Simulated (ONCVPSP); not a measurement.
**Pseudopotential generation for Pr: ONCV, PBE, fully relativistic.**

The input file (ONCVPSP 4.0.1):

```
# ATOM AND REFERENCE CONFIGURATION
# atsym  z   nc   nv     iexc    psfile
  Pr 59.00   10    4        4      upf
#
#   n    l    f
    1    0    2.00
    2    0    2.00
    2    1    6.00
    3    0    2.00
    3    1    6.00
    3    2   10.00
    4    0    2.00
    4    1    6.00
    4    2   10.00
    4    3    2.00
    5    0    2.00
    5    1    6.00
    5    2    1.50
    6    0    1.50
#
# PSEUDOPOTENTIAL AND OPTIMIZATION
# lmax
    2
#
#   l,   rc,      ep,       ncon, nbas, qcut
    0    2.65    0.00    4    7    4.00
    1    2.85    0.00    4    8    6.20
    2    3.95    0.00    4    9    4.10
#
# LOCAL POTENTIAL
# lloc, lpopt,  rc(5),   dvloc0
    4    4    2.10    1.00
#
# VANDERBILT-KLEINMAN-BYLANDER PROJECTORs
# l, nproj, debl
    0    2    1.40
    1    2    0.50
    2    3    0.40
#
# MODEL CORE CHARGE
# icmod, fcfact, rcfact
    3    3.50    1.65
#
# LOG DERIVATIVE ANALYSIS
# epsh1, epsh2, depsh
   -3.00    5.00    0.02
#
# OUTPUT GRID
# rlmax, drl
    6.00    0.01
#
# TEST CONFIGURATIONS
# ncnf
    4
# nvcnf
#   n    l    f
    4
    5    0    2.00
    5    1    6.00
    5    2    1.00
    6    0    2.00
#
    4
    5    0    2.00
    5    1    6.00
    5    2    1.00
    6    0    1.00
#
    4
    5    0    2.00
    5    1    6.00
    5    2    1.00
    6    0    0.00
#
    4
    5    0    2.00
    5    1    5.00
    5    2    1.00
    6    0    2.00
#
```

Command:

```bash
oncvpspr.x < Pr.dat > Pr.out
```

The program printed (shortened: citation, most of the input echo, consistency checks and plot data are left out):

```
ONCVPSP  (Optimized Norm-Conservinng Vanderbilt PSeudopotential)
relativistic version 4.0.1

#   n    l    f        energy (Ha)
    1    0    2.00    -1.5355650D+03
    2    0    2.00    -2.4709998D+02
    2    1    6.00    -2.1580714D+02    -2.3352781D+02
    3    0    2.00    -5.3505226D+01
    3    1    6.00    -4.4226643D+01    -4.7736765D+01
    3    2   10.00    -3.3410794D+01    -3.4166989D+01
    4    0    2.00    -1.0809028D+01
    4    1    6.00    -7.8879964D+00    -8.6479915D+00
    4    2   10.00    -4.2035484D+00    -4.3377367D+00
    4    3    2.00    -1.9118492D-01    -2.0550971D-01
    5    0    2.00    -1.5167708D+00
    5    1    6.00    -8.1924823D-01    -9.2816800D-01
    5    2    1.50    -8.8969564D-02    -9.6333868D-02
    6    0    1.50    -1.2946127D-01

Reference configufation results
  iterations    27
  all-electron total energy (Ha)   -9.24255416D+03

Begin loop to  construct optimized pseudo wave functions
and semi-local pseudopoentials for all angular momenta

Calculating optimized projector #   1

 for l=   0

    Fraction of norm inside rc  0.978279
    Optimizing pswf for qcut=   3.99 a_B^-1,  ecut=   7.98 Ha
    Residual kinetic energy error=  2.53D-05 Ha

    Energy error per electron        Cutoff
         Ha          eV             Ha
         0.01000     0.27211        2.28
         0.00100     0.02721        5.00
         0.00010     0.00272        6.97
         0.00001     0.00027       13.57

Calculating optimized projector #   2

 for l=   0

    Fraction of norm inside rc  0.099232
    Optimizing pswf for qcut=   3.99 a_B^-1,  ecut=   7.98 Ha
    Residual kinetic energy error=  6.68D-05 Ha

    Energy error per electron        Cutoff
         Ha          eV             Ha
         0.01000     0.27211        1.87
         0.00100     0.02721        5.16
         0.00010     0.00272        7.59
         0.00001     0.00027       19.20

WARNING wellstate: negative energy specified for n= 6 l=  1
WARNING scattering state with energy  0.25000000
WARNING will be used for the first projector

   Wellstate for l =  1  n =  7 kap= -2
     eigenvalue =   0.2500
     asymptotic potential =   0.7500
     half-point radius = 10.4389

Calculating optimized projector #   1

 for l=   1

    Fraction of norm inside rc  0.946761
    Optimizing pswf for qcut=   6.21 a_B^-1,  ecut=  19.26 Ha
    Residual kinetic energy error=  4.10D-09 Ha

    Energy error per electron        Cutoff
         Ha          eV             Ha
         0.01000     0.27211        4.01
         0.00100     0.02721        5.38
         0.00010     0.00272        9.71
         0.00001     0.00027       12.64

Calculating optimized projector #   2

 for l=   1

    Fraction of norm inside rc  0.072202
    Optimizing pswf for qcut=   6.21 a_B^-1,  ecut=  19.26 Ha
    Residual kinetic energy error=  2.26D-09 Ha

    Energy error per electron        Cutoff
         Ha          eV             Ha
         0.01000     0.27211        3.17
         0.00100     0.02721        4.65
         0.00010     0.00272        9.45
         0.00001     0.00027       12.74

   Wellstate for l =  1  n =  7 kap=  1
     eigenvalue =  -0.4282

Calculating optimized projector #   1

 for l=   1

    Fraction of norm inside rc  0.962268
    Optimizing pswf for qcut=   6.21 a_B^-1,  ecut=  19.26 Ha
    Residual kinetic energy error=  3.45D-09 Ha

    Energy error per electron        Cutoff
         Ha          eV             Ha
         0.01000     0.27211        4.65
         0.00100     0.02721        6.12
         0.00010     0.00272        7.31
         0.00001     0.00027       10.93

Calculating optimized projector #   2

 for l=   1

    Fraction of norm inside rc  0.080414
    Optimizing pswf for qcut=   6.21 a_B^-1,  ecut=  19.26 Ha
    Residual kinetic energy error=  2.31D-09 Ha

    Energy error per electron        Cutoff
         Ha          eV             Ha
         0.01000     0.27211        3.48
         0.00100     0.02721        5.02
         0.00010     0.00272        7.32
         0.00001     0.00027       12.37

   Wellstate for l =  2  n =  6 kap= -3
     eigenvalue =   0.3110
     asymptotic potential =   0.8110
     half-point radius =  6.2002

   Wellstate for l =  2  n =  7 kap= -3
     eigenvalue =   0.7110
     asymptotic potential =   1.2110
     half-point radius =  7.2864

Calculating optimized projector #   1

 for l=   2

    Fraction of norm inside rc  0.779142
    Optimizing pswf for qcut=   4.10 a_B^-1,  ecut=   8.41 Ha
    Residual kinetic energy error=  6.89D-08 Ha

    Energy error per electron        Cutoff
         Ha          eV             Ha
         0.01000     0.27211        3.78
         0.00100     0.02721        5.07
         0.00010     0.00272        6.18
         0.00001     0.00027        6.87

Calculating optimized projector #   2

 for l=   2

    Fraction of norm inside rc  0.299120
    Optimizing pswf for qcut=   4.10 a_B^-1,  ecut=   8.41 Ha
    Residual kinetic energy error=  6.42D-07 Ha

    Energy error per electron        Cutoff
         Ha          eV             Ha
         0.01000     0.27211        4.10
         0.00100     0.02721        5.39
         0.00010     0.00272        6.46
         0.00001     0.00027        7.35

Calculating optimized projector #   3

 for l=   2

    Fraction of norm inside rc  0.300277
    Optimizing pswf for qcut=   4.10 a_B^-1,  ecut=   8.41 Ha
    Residual kinetic energy error=  1.35D-06 Ha

    Energy error per electron        Cutoff
         Ha          eV             Ha
         0.01000     0.27211        4.46
         0.00100     0.02721        5.78
         0.00010     0.00272        6.78
         0.00001     0.00027        7.71

   Wellstate for l =  2  n =  6 kap=  2
     eigenvalue =   0.3037

   Wellstate for l =  2  n =  7 kap=  2
     eigenvalue =   0.7053

Calculating optimized projector #   1

 for l=   2

    Fraction of norm inside rc  0.798364
    Optimizing pswf for qcut=   4.10 a_B^-1,  ecut=   8.41 Ha
    Residual kinetic energy error=  8.11D-08 Ha

    Energy error per electron        Cutoff
         Ha          eV             Ha
         0.01000     0.27211        3.86
         0.00100     0.02721        5.14
         0.00010     0.00272        6.22
         0.00001     0.00027        6.92

Calculating optimized projector #   2

 for l=   2

    Fraction of norm inside rc  0.298128
    Optimizing pswf for qcut=   4.10 a_B^-1,  ecut=   8.41 Ha
    Residual kinetic energy error=  7.16D-07 Ha

    Energy error per electron        Cutoff
         Ha          eV             Ha
         0.01000     0.27211        4.16
         0.00100     0.02721        5.44
         0.00010     0.00272        6.51
         0.00001     0.00027        7.39

Calculating optimized projector #   3

 for l=   2

    Fraction of norm inside rc  0.303830
    Optimizing pswf for qcut=   4.10 a_B^-1,  ecut=   8.41 Ha
    Residual kinetic energy error=  1.60D-06 Ha

    Energy error per electron        Cutoff
         Ha          eV             Ha
         0.01000     0.27211        4.52
         0.00100     0.02721        5.85
         0.00010     0.00272        6.83
         0.00001     0.00027        7.78

Construct Vanderbilt / Kleinmman-Bylander projectors

B matrix Hermiticity error, ll=  0  kap= -1
   1   2    9.4467D-05

  Orthonormal projector coefficients  1.2301E+00 -1.8786E-01

B matrix Hermiticity error, ll=  1  kap= -2
   1   2   -5.3972D-05

  Orthonormal projector coefficients  7.4899E-01 -2.2850E-01

B matrix Hermiticity error, ll=  1  kap=  1
   1   2   -6.1623D-05

  Orthonormal projector coefficients  5.3148E-01 -4.2053E-01

B matrix Hermiticity error, ll=  2  kap= -3
   1   2    1.9644D-05
   1   3   -3.1217D-05
   2   3    1.7621D-05

  Orthonormal projector coefficients -1.4544E-01 -1.1671E-01  8.8550E-02

B matrix Hermiticity error, ll=  2  kap=  2
   1   2    2.0135D-05
   1   3   -3.2234D-05
   2   3    1.7661D-05

  Orthonormal projector coefficients -1.6462E-01  1.3190E-01 -1.1787E-01

 Orthonormal scalar projector coefficients, l =  1
  6.6845E-01 -2.8444E-01 -1.0900E-04  7.6332E-05

 Orthonormal spin-orbit projector coefficients, l =  1
  2.6086E-01  1.6909E-02 -4.4106E-03 -3.2528E-04

 Orthonormal scalar projector coefficients, l =  2
 -1.5257E-01 -1.1662E-01  1.0225E-01  2.6804E-03 -1.2530E-04 -6.3317E-06

 Orthonormal spin-orbit projector coefficients, l =  2
 -2.7970E-02  1.5269E-02  5.6375E-03 -2.8880E-03  9.2783E-04 -1.7768E-04

Model core correction analysis
  based on d2Exc/dn_idn_j

d2excae - all-electron derivatives

   -2.119678D-02   -1.794645D-02   -6.472844D-03   -1.348581D-03
   -1.794652D-02   -1.739718D-02   -8.914889D-03   -2.083413D-03
   -6.472812D-03   -8.914810D-03   -1.341046D-02   -1.214759D-02
   -1.348426D-03   -2.082938D-03   -1.214498D-02   -2.154271D-02

d2excps - pseudofunction derivatives with no core correction

   -3.926292D-02   -2.737873D-02   -8.376026D-03   -2.830845D-03
   -2.737929D-02   -2.601917D-02   -1.229621D-02   -2.936543D-03
   -8.375771D-03   -1.229592D-02   -1.835259D-02   -1.476051D-02
   -2.831352D-03   -2.935504D-03   -1.475579D-02   -2.536034D-02

rms 2nd derivative error    6.457899E-03

rmatch, rhocmatch    1.1877    3.6888

Teter function model core charge with specified parameters

d2excps - pseudofunction derivatives with core correction

   -2.192408D-02   -1.792674D-02   -6.808498D-03   -1.651137D-03
   -1.792666D-02   -1.883355D-02   -1.062140D-02   -2.449847D-03
   -6.808259D-03   -1.062128D-02   -1.733757D-02   -1.451421D-02
   -1.650731D-03   -2.448849D-03   -1.450921D-02   -2.509010D-02

rms 2nd derivative error    1.737275E-03

Pseudoatom total energy  -34.108403

Diagnostic tests using Vanderbilt-Kleinman-Bylander pseudopotentials
  relativistic with J = L +/- 1/2 projectors

   l  kap   rcore       rmatch      e in        delta e    norm test   slope test

   0  -1   2.6634540   2.7443222  -1.5167708   0.0000006   1.0001418   1.0001322
   0  -1   2.6634540   2.7443222  -0.1294613   0.0000005   1.0000117   1.0000091

   1  -2   2.8616793   2.9485661  -0.8192482   0.0000001   1.0000866   1.0000865
   1   1   2.8616793   2.9485661  -0.9281680   0.0000004   1.0000971   1.0000933
   1  -2   2.8616793   2.9485661   0.2500000   0.0000034   1.0000863   1.0000863
   1   1   2.8616793   2.9485661   0.2395654   0.0000038   1.0000778   1.0000778

   2  -3   3.9528645   4.0728820  -0.0889696  -0.0000002   1.0000299   1.0000338
   2   2   3.9528645   4.0728820  -0.0963339  -0.0000000   1.0000327   1.0000309
   2  -3   3.9528645   4.0728820   0.3110304   0.0000012   1.0000719   1.0000719
   2   2   3.9528645   4.0728820   0.3052922   0.0000014   1.0000718   1.0000718
   2  -3   3.9528645   4.0728820   0.7110304   0.0000036   1.0000705   1.0000705
   2   2   3.9528645   4.0728820   0.7061432   0.0000038   1.0000683   1.0000683

Diagnostic tests using Vanderbilt-Kleinman-Bylander pseudopotentials
  relativistic with scalar and spin-orbit non-local projectors

   l  kap   rcore       rmatch      e in        delta e    norm test   slope test

   0  -1   2.6634540   2.7443222  -1.5167708   0.0000006   1.0001418   1.0001322
   0  -1   2.6634540   2.7443222  -0.1294613   0.0000005   1.0000117   1.0000091

   1  -2   2.8616793   2.9485661  -0.8192482   0.0000069   1.0001028   1.0001088
   1   1   2.8616793   2.9485661  -0.9281680   0.0000054   1.0001145   1.0001144
   1  -2   2.8616793   2.9485661   0.2500000   0.0000228   1.0000699   1.0000699
   1   1   2.8616793   2.9485661   0.2395654   0.0000297   1.0000632   1.0000632

   2  -3   3.9528645   4.0728820  -0.0889696   0.0000220   0.9999875   1.0001755
   2   2   3.9528645   4.0728820  -0.0963339   0.0000229   0.9999882   1.0001572
   2  -3   3.9528645   4.0728820   0.3110304   0.0000153   1.0001060   1.0001060
   2   2   3.9528645   4.0728820   0.3052922   0.0000143   1.0001047   1.0001047
   2  -3   3.9528645   4.0728820   0.7110304   0.0000046   1.0000750   1.0000750
   2   2   3.9528645   4.0728820   0.7061432   0.0000046   1.0000720   1.0000720

Ghost test for J = L + 1/2

 Testing for bound ghosts
   n   l    E NL Schr. Eq   E Basis Diag.   E Cutoff

   1   0       -1.516770       -1.516769     26.97
   2   0       -0.129461       -0.118020     26.97

   2   1       -0.819248       -0.819248     37.25

   3   2       -0.088970       -0.088849     35.50

 Testing for highly-localized positive-energy ghosts
       l    <radius>/rc     E Basis Diag.   E Cutoff

Ghost test for J = L - 1/2

 Testing for bound ghosts
   n   l    E NL Schr. Eq   E Basis Diag.   E Cutoff

   1   0       -1.516770       -1.516769     26.97
   2   0       -0.129461       -0.118020     26.97

   2   1       -0.928168       -0.928167     37.25

   3   2       -0.096334       -0.096242     35.50

 Testing for highly-localized positive-energy ghosts
       l    <radius>/rc     E Basis Diag.   E Cutoff

Test configuration 0

   n   l kap    f        eae           eps        diff
   1   0  -1  2.0000-1535.56501499
   2   0  -1  2.0000 -247.09997571
   2   1  -2  4.0000 -215.80713511
   2   1   1  2.0000 -233.52781065
   3   0  -1  2.0000  -53.50522573
   3   1  -2  4.0000  -44.22664254
   3   1   1  2.0000  -47.73676469
   3   2  -3  6.0000  -33.41079388
   3   2   2  4.0000  -34.16698873
   4   0  -1  2.0000  -10.80902847
   4   1  -2  4.0000   -7.88799636
   4   1   1  2.0000   -8.64799146
   4   2  -3  6.0000   -4.20354841
   4   2   2  4.0000   -4.33773669
   4   3  -4  1.1429   -0.19118492
   4   3   3  0.8571   -0.20550971
   5   0  -1  2.0000   -1.51677082   -1.51677024    5.88E-07
   5   1  -2  4.0000   -0.81924823   -0.81924813    9.54E-08
   5   1   1  2.0000   -0.92816800   -0.92816760    4.08E-07
   5   2  -3  0.9000   -0.08896956   -0.08896978   -2.18E-07
   5   2   2  0.6000   -0.09633387   -0.09633388   -1.43E-08
   6   0  -1  1.5000   -0.12946127   -0.12946077    5.06E-07

    Total energies and differences
      AE_ref= -9.24255416E+03  AE_tst= -9.24255416E+03  dif=  0.00E+00
      PS_ref= -3.41084034E+01  PS_tst= -3.41084034E+01  dif= -5.68E-14
      PSP excitation error=  5.68E-14

Test configuration 1

   n   l kap    f        eae           eps        diff
   1   0  -1  2.0000-1535.59511094
   2   0  -1  2.0000 -247.13167334
   2   1  -2  4.0000 -215.83878824
   2   1   1  2.0000 -233.55940698
   3   0  -1  2.0000  -53.53632094
   3   1  -2  4.0000  -44.25773592
   3   1   1  2.0000  -47.76787719
   3   2  -3  6.0000  -33.44204852
   3   2   2  4.0000  -34.19825547
   4   0  -1  2.0000  -10.84005933
   4   1  -2  4.0000   -7.91911995
   4   1   1  2.0000   -8.67906959
   4   2  -3  6.0000   -4.23488500
   4   2   2  4.0000   -4.36905131
   4   3  -4  1.1429   -0.22198459
   4   3   3  0.8571   -0.23635504
   5   0  -1  2.0000   -1.54758462   -1.54626896    1.32E-03
   5   1  -2  4.0000   -0.84747083   -0.84744218    2.86E-05
   5   1   1  2.0000   -0.95724274   -0.95701279    2.30E-04
   5   2  -3  0.6000   -0.10706891   -0.10714653   -7.76E-05
   5   2   2  0.4000   -0.11495344   -0.11499093   -3.75E-05
   6   0  -1  2.0000   -0.13990901   -0.13991527   -6.26E-06

    Total energies and differences
      AE_ref= -9.24255416E+03  AE_tst= -9.24257101E+03  dif= -1.69E-02
      PS_ref= -3.41084034E+01  PS_tst= -3.41252456E+01  dif= -1.68E-02
      PSP excitation error= -1.19E-05

Test configuration 2

   n   l kap    f        eae           eps        diff
   1   0  -1  2.0000-1535.81686097
   2   0  -1  2.0000 -247.35235114
   2   1  -2  4.0000 -216.05951227
   2   1   1  2.0000 -233.78017970
   3   0  -1  2.0000  -53.75674276
   3   1  -2  4.0000  -44.47815933
   3   1   1  2.0000  -47.98831554
   3   2  -3  6.0000  -33.66246183
   3   2   2  4.0000  -34.41867245
   4   0  -1  2.0000  -11.06041762
   4   1  -2  4.0000   -8.13946122
   4   1   1  2.0000   -8.89941722
   4   2  -3  6.0000   -4.45514835
   4   2   2  4.0000   -4.58932140
   4   3  -4  1.1429   -0.44174906
   4   3   3  0.8571   -0.45615492
   5   0  -1  2.0000   -1.76746023   -1.76815993   -7.00E-04
   5   1  -2  4.0000   -1.06677441   -1.06758236   -8.08E-04
   5   1   1  2.0000   -1.17679952   -1.17759976   -8.00E-04
   5   2  -3  0.6000   -0.31154788   -0.31175177   -2.04E-04
   5   2   2  0.4000   -0.32055619   -0.32072608   -1.70E-04
   6   0  -1  1.0000   -0.31697689   -0.31714068   -1.64E-04

    Total energies and differences
      AE_ref= -9.24255416E+03  AE_tst= -9.24234430E+03  dif=  2.10E-01
      PS_ref= -3.41084034E+01  PS_tst= -3.38984768E+01  dif=  2.10E-01
      PSP excitation error= -6.85E-05

Test configuration 3

   n   l kap    f        eae           eps        diff
   1   0  -1  2.0000-1536.07738448
   2   0  -1  2.0000 -247.61132210
   2   1  -2  4.0000 -216.31855191
   2   1   1  2.0000 -234.03929266
   3   0  -1  2.0000  -54.01509044
   3   1  -2  4.0000  -44.73650780
   3   1   1  2.0000  -48.24669830
   3   2  -3  6.0000  -33.92083655
   3   2   2  4.0000  -34.67705735
   4   0  -1  2.0000  -11.31851149
   4   1  -2  4.0000   -8.39752163
   4   1   1  2.0000   -9.15749250
   4   2  -3  6.0000   -4.71308439
   4   2   2  4.0000   -4.84726956
   4   3  -4  1.1429   -0.69841417
   4   3   3  0.8571   -0.71289200
   5   0  -1  2.0000   -2.02375192   -2.02828311   -4.53E-03
   5   1  -2  4.0000   -1.32073925   -1.32349691   -2.76E-03
   5   1   1  2.0000   -1.43161586   -1.43466684   -3.05E-03
   5   2  -3  0.6000   -0.54553407   -0.54632959   -7.96E-04
   5   2   2  0.4000   -0.55575652   -0.55650031   -7.44E-04
   6   0  -1  0.0000   -0.51382940   -0.51382940    0.00E+00

    Total energies and differences
      AE_ref= -9.24255416E+03  AE_tst= -9.24193052E+03  dif=  6.24E-01
      PS_ref= -3.41084034E+01  PS_tst= -3.34841872E+01  dif=  6.24E-01
      PSP excitation error= -5.79E-04

Test configuration 4

   n   l kap    f        eae           eps        diff
   1   0  -1  2.0000-1536.01884399
   2   0  -1  2.0000 -247.54662361
   2   1  -2  4.0000 -216.25463509
   2   1   1  2.0000 -233.97581882
   3   0  -1  2.0000  -53.94496928
   3   1  -2  4.0000  -44.66644738
   3   1   1  2.0000  -48.17687077
   3   2  -3  6.0000  -33.85112118
   3   2   2  4.0000  -34.60743056
   4   0  -1  2.0000  -11.24598732
   4   1  -2  4.0000   -8.32506082
   4   1   1  2.0000   -9.08503111
   4   2  -3  6.0000   -4.64020211
   4   2   2  4.0000   -4.77444993
   4   3  -4  1.1429   -0.61472953
   4   3   3  0.8571   -0.62958268
   5   0  -1  2.0000   -1.92150790   -1.93691422   -1.54E-02
   5   1  -2  3.3333   -1.20275166   -1.21361907   -1.09E-02
   5   1   1  1.6667   -1.31850477   -1.33007601   -1.16E-02
   5   2  -3  0.6000   -0.40173616   -0.40252315   -7.87E-04
   5   2   2  0.4000   -0.41276521   -0.41332085   -5.56E-04
   6   0  -1  2.0000   -0.36608206   -0.36703954   -9.57E-04

    Total energies and differences
      AE_ref= -9.24255416E+03  AE_tst= -9.24151335E+03  dif=  1.04E+00
      PS_ref= -3.41084034E+01  PS_tst= -3.30622367E+01  dif=  1.05E+00
      PSP excitation error= -5.36E-03
```

The run took about 12 s on one core of a shared server CPU.
